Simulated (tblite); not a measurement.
Task: What does the GFN2-xTB structure of `C#C[Si@@H]1CC[C@H]1F` look like in three dimensions?

Result: 
```xyz
14
C5H7FSi angstrom
C      3.270    0.243    0.559
C      2.148    0.489    0.204
Si     0.425    0.860   -0.346
C     -0.986    0.308    0.828
C     -1.584   -0.616   -0.253
C     -0.438   -0.600   -1.279
F     -0.882   -0.356   -2.570
H      4.252    0.026    0.870
H      0.320    2.168   -0.989
H     -0.644   -0.252    1.697
H     -1.680    1.066    1.184
H     -2.474   -0.178   -0.703
H     -1.837   -1.612    0.106
H      0.108   -1.546   -1.334
```

Orientation and origin are arbitrary. Atoms count from 1 in this order. The 3 C–Si bonds span 1.846 Å (C2–Si3, drawn single) to 1.936 Å (Si3–C6, drawn single), a spread of 0.090 Å. The C–C distances run from 1.203 Å (C1≡C2, drawn triple) to 1.543 Å (C4–C5, drawn single), a spread of 0.340 Å. Si3 (SiH silicon) has angles from 75.5° to 118.3°. The 4-membered ring Si3–C4–C5–C6 has internal angles of 75.5° to 99.9°; it is puckered, 0.08 Å rms from its mean plane, widest ring torsion 12°.

Bonds between heavy atoms (Å): C1≡C2 1.203, C2–Si3 1.846, Si3–C4 1.917, C4–C5 1.543, C5–C6 1.537, C6–F7 1.387, Si3–C6 1.936.

Computed geometry: GFN2-xTB, gas phase.

Point group: C1 (no symmetry element, even within 0.4 Å). Its GFN2-xTB frequencies are all real (lowest 58 cm⁻¹). One conformer, not necessarily the lowest (C2–Si3–C4–C5 -119°, Si3–C4–C5–C6 12°, C4–C5–C6–F7 -132°, C2–Si3–C6–C5 122°).

On Arm Neoverse V1, one thread, shared host with 32 logical CPUs at a one-minute load of 17, this took 0.39 s wall. This is the geometry optimisation.
